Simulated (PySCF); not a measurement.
Isomers of CH5NSi2. All species are isolated molecules in the gas phase. One relaxed conformer stands for each flexible species; it need not be the lowest. Strings in code marks are SMILES. All members: neutral, multiplicity 1. Level: B3LYP-D3(BJ)/def2-TZVP (PySCF). B3LYP has the VWN-RPA correlation part, as in Gaussian. Delta-SCF ions had no search for a lower state.  The removal energy is E(N − 1 electrons) − E(N electrons) at the parent's geometry; ε(HOMO) is measured against the vacuum level.

```
species                                         −ε(HOMO) (eV)  vertical ionisation energy (Delta-SCF) (eV)
----------------------------------------------  -------------  -------------------------------------------
`C1=[SiH][SiH2]N1`                                       5.50                                     withheld
`N[SiH]=C=[SiH2]` (H–N–Si–C torsion 180°)                5.66                                         7.58
`C=N[SiH]=[SiH2]` (C–N–Si–Si torsion 168°)               5.73                                         7.74
`N=C=[SiH][SiH3]`                                        6.01                                         8.09
`N=C1[SiH2][SiH2]1`                                      6.17                                         8.37
`C1N=[SiH][SiH2]1`                                       6.36                                         8.37
`[H]/N=[SiH]/[SiH]=C` (C–Si–Si–N torsion 180°)           6.67                                         8.63
```

Fit vertical ionisation energy (Delta-SCF) = a + b·x to the 6 complete rows by least squares, with x = −ε(HOMO) in eV. Give a, b and the rms residual, and predict the withheld value.

Means of the 6 rows: x̄ = 6.1, ȳ = 8.13 eV. Σ(x − x̄)² = 0.736 and Σ(x − x̄)(y − ȳ) = 0.7541, so b = 1.025 and a = ȳ − b·x̄ = 1.878 eV. The rms residual is 0.090 eV. At x = 5.5 the line gives 7.52 eV, outside the range of the fitted rows. The run for `C1=[SiH][SiH2]N1` gave 7.59 eV, so the line is off by 0.07 eV, within twice the rms residual.

Codes: PySCF.
